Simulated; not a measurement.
# Nudged elastic band run: CH₆BSb

input.yaml

```yaml
crystal:
  periodic: [false, false, false]
  atoms:
    - { symbol: C, position_ang: [-0.698315, 0.984518, -0.596645] }
    - { symbol: B, position_ang: [0.387072, -0.129176, -0.547122] }
    - { symbol: Sb, position_ang: [1.425569, -0.774407, 1.32268] }
    - { symbol: H, position_ang: [-1.643688, 0.44571, -0.813411] }
    - { symbol: H, position_ang: [-0.560145, 1.668596, -1.450861] }
    - { symbol: H, position_ang: [-0.855465, 1.561808, 0.325026] }
    - { symbol: H, position_ang: [0.750993, -0.657892, -1.575457] }
    - { symbol: H, position_ang: [1.254341, -2.447115, 1.008075] }
    - { symbol: H, position_ang: [0.028139, -0.698341, 2.310515] }
basis:
  gaussian: { orbitals: def2-SVP }
hamiltonian:
  xc: pbe0
  dispersion: d4
neb:
  order_check: false
  images: 7
  f_tol: 0.03
  max_iterations: 60
  initial_path: idpp
  final_atoms:
    - { symbol: C, position_ang: [-0.70997304, 0.95869943, -0.62341238] }
    - { symbol: B, position_ang: [0.2276945, -0.28245603, -0.57502677] }
    - { symbol: Sb, position_ang: [1.61368556, -0.73519016, 1.11753285] }
    - { symbol: H, position_ang: [-0.69348572, 1.4576516, -1.60706279] }
    - { symbol: H, position_ang: [-0.58898455, 1.70205096, 0.17671055] }
    - { symbol: H, position_ang: [-1.73379846, 0.54012566, -0.53456511] }
    - { symbol: H, position_ang: [0.27230546, -1.03488679, -1.52433096] }
    - { symbol: H, position_ang: [1.18679435, -2.38965666, 1.20956318] }
    - { symbol: H, position_ang: [0.5142629, -0.26263701, 2.34339143] }
```

Launched with:

```bash
$ dft run input.yaml --threads 1 --pin off --max-ram 2048MiB --backend cpu --events-out ev --progress --plain --runs-dir out
```

Output, in part (warnings, iteration lines, the closing report on the highest movable image, with atoms numbered from 0):

```
NEB end point (image 0): max|allowed force component| = 1.316e-2 eV/Å (the criterion of neb.relax_end_points is 1.000e-2)
NEB end point (image 8): max|allowed force component| = 9.103e-3 eV/Å (the criterion of neb.relax_end_points is 1.000e-2)
NEB iter   1: max|band force component| = 1.014e0 eV/Å  barrier→ = 0.1086 eV  barrier← = 0.1087 eV  Δτ_max = 0.0989 Å  (230 SCF iters)
NEB iter   2: max|band force component| = 5.056e-1 eV/Å  barrier→ = 0.0476 eV  barrier← = 0.0477 eV  Δτ_max = 0.0701 Å  (208 SCF iters)
NEB iter   3: max|band force component| = 3.469e-1 eV/Å  barrier→ = 0.0417 eV  barrier← = 0.0418 eV  CI = image 5  Δτ_max = 0.0354 Å  (210 SCF iters)
NEB iter   4: max|band force component| = 8.729e-2 eV/Å  barrier→ = 0.0342 eV  barrier← = 0.0342 eV  CI = image 5  Δτ_max = 0.0121 Å  (210 SCF iters)
NEB iter   5: max|band force component| = 4.381e-2 eV/Å  barrier→ = 0.0339 eV  barrier← = 0.0339 eV  CI = image 5  Δτ_max = 0.0200 Å  (159 SCF iters)
NEB iter   6: max|band force component| = 1.476e-2 eV/Å  barrier→ = 0.0336 eV  barrier← = 0.0337 eV  CI = image 5  Δτ_max = 0.0000 Å  (354 SCF iters)
Total energy: -8344.38006214 eV, -306.6503112597 hartree
Atom 0 at    -1.016067     0.661808    -0.596913 Å, force    -0.000479     0.009329    -0.003670 eV/Å
Atom 1 at     0.155681    -0.368051    -0.585441 Å, force     0.009825    -0.007021     0.001121 eV/Å
Atom 2 at     1.867024    -0.245005     0.855805 Å, force    -0.003340    -0.002302    -0.002599 eV/Å
Atom 3 at    -1.750795     0.518332    -1.402122 Å, force    -0.002176     0.001077    -0.002475 eV/Å
Atom 4 at    -0.608185     1.686708    -0.673338 Å, force    -0.004101    -0.001981     0.001849 eV/Å
Atom 5 at    -1.542804     0.647022     0.373633 Å, force     0.001335    -0.001897     0.003693 eV/Å
Atom 6 at     0.256889    -1.234041    -1.427312 Å, force    -0.001888     0.001347    -0.000204 eV/Å
Atom 7 at     1.809789    -1.914024     1.228151 Å, force     0.000844     0.001525     0.003435 eV/Å
Atom 8 at     0.916968     0.200951     2.210337 Å, force    -0.000020    -0.000077    -0.001151 eV/Å
Dipole moment:    -0.202889     0.113864    -0.084171 e Å
```

It converged. A vibrational analysis at the climbing image gives one clearly imaginary mode, 166i cm⁻¹: a first-order saddle point.

Final band (atoms are numbered from 1 in the order of the input):

```csv
image,path coordinate (Å),energy (eV),dihedral H5–C1–B2–Sb3 (°)
0,0.00,0.000,136
1,0.41,0.002,120
2,0.83,0.006,103
3,1.24,0.013,86
4,1.66,0.026,70
5,2.07,0.034,54
6,2.50,0.023,37
7,2.93,0.006,21
8,3.36,0.000,7
```

Run time: 100 s on 1 thread of Intel(R) Xeon(R) 6975P-C (Granite Rapids), with other jobs on the host, peak memory 0.25 GiB.
